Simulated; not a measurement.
`COCCO` + HI → `COCI` + CH₃OH  (substitution at a C–C bond)

Isolated molecules relaxed with PBE0-D4/def2-TZVP; ΔE leaves out vibrations. CBS: MP2 limit from def2 TZ/QZ plus the TZ coupled-cluster correction, frozen cores. This one scheme is used for every species. Functionals use def2-TZVPP. Elements past krypton have def2 core potentials. For I outer-core shells are correlated without core-valence functions, which leaves a few kJ/mol of doubt a bond. One conformer a species, not always the lowest.

(1) Is it downhill or uphill in electronic energy at CCSD(T)/CBS, and by how much? (An estimate is asked.)

(2) What do these levels give: PBE-D4, B2PLYP, PBE0, CCSD(T)/def2-TZVPP, SCS-MP2/def2-QZVPP, MP2/CBS(def2)? (An estimate is asked.)

Largest T1 diagnostic among the species: 0.011.

Results:

(1) The program gave: Uphill: ΔE = +14.9 kJ/mol.

(2) The calculation gave: PBE-D4 6.6, B2PLYP 14.2, PBE0 16.6, CCSD(T)/def2-TZVPP 21.8, SCS-MP2/def2-QZVPP 13.8, MP2/CBS(def2) 8.5 kJ/mol.

From PBE to PBE0 (25 % exact exchange), in def2-TZVPP and without D4, ΔE moves by +9.2 kJ/mol. In def2-TZVPP, CCSD(T) changes the Hartree–Fock value by −7.5 kJ/mol (the triples alone add −4.5 kJ/mol) and MP2 changes it by −13.8 kJ/mol.

Wall times of runs on species here (2 to 13 atoms): PBE-D4/def2-TZVPP single point (4 runs), 0.4 to 3.6 s each on 2 to 4 threads; CCSD(T)/def2-QZVPP single point (2 runs), 2.6 to 87 s each on 2 threads. They ran on AMD EPYC 7R13 or Arm Neoverse V1 (where recorded). Some hosts were shared, so the times are rough. The program was a development build.
